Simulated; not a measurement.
Total energies of C₂H₈Si₂ (`C1C[SiH2][SiH2]1`).

```xyz
12

C    -0.658   -0.855    0.509
C    -0.474   -0.475   -0.985
Si    1.071    0.629   -0.809
Si    0.078    0.721    1.293
H    -0.009   -1.698    0.764
H    -1.678   -1.134    0.781
H    -1.307    0.153   -1.318
H    -0.418   -1.329   -1.664
H     1.223    1.775   -1.747
H     2.325   -0.175   -0.835
H     0.789    0.589    2.594
H    -0.943    1.799    1.416
```

Total charge 0; spin multiplicity 1. All single points use the PBE0-D4/def2-TZVP geometry. Basis def2-TZVPP, the Gaussian-basis code of the program.

RPA on PBE orbitals: Hartree–Fock energy of these orbitals -658.22848 Eh, correlation -1.07596 Eh (frozen core).

| functional | energy without D4 (Eh) | D4 term (kJ/mol) |
| --- | --- | --- |
| LDA (SPW92) | -656.93268 | – |
| PBE | -659.61438 | -27.1 |
| revPBE | -659.88833 | -80.3 |
| BLYP | -659.96812 | -59.6 |
| B97M-V | -659.89143 | – |
| PBE0 | -659.69084 | -22.8 |
| B3LYP | -660.08184 | -43.9 |
| r2SCANh | -659.92378 | -6.9 |
| HSE06 (plane-wave form) | -659.67209 | -21.3 |
| BHLYP | -659.97959 | -34.6 |
| CAM-B3LYP | -659.99295 | -23.2 |
| ωB97M-V | -659.93470 | – |
| B2PLYP | -659.70863 | – |
| PBE-QIDH | -659.50887 | – |

Task: Give the same for r2SCAN, r2SCAN0, LC-ωPBE, ωB97X-V. (Estimate.)

Result: the program gave:
```tsv
functional	energy without D4 (Eh)	D4 term (kJ/mol)
r2SCAN	-659.92893	-6.4
r2SCAN0	-659.91701	-7.6
LC-ωPBE	-659.80545	–
ωB97X-V	-659.92317	–
```

B3LYP takes the VWN-RPA correlation (the form of Gaussian; ORCA's B3LYP/G). HSE06 is the plane-wave form, built on full-range PBE exchange. The double hybrids freeze the cores in their second-order part.

LC-ωPBE has ω = 0.4 bohr⁻¹.

Wall-clock times of runs on this molecule (12 atoms): LC-wPBE/def2-TZVPP single point, 2.9 s; PBE0-D4/def2-TZVPP single point, 3 s; wB97X-V/def2-TZVPP single point, 7.5 s; wB97M-V/def2-TZVPP single point, 11 s; PBE0-D4/def2-TZVP relaxation, 18 s; PBE0-D4/def2-TZVP vibrational analysis, 2.7 min. They ran on 4 threads of AMD EPYC 7R13. The hosts were shared with other jobs. The program was a development build.
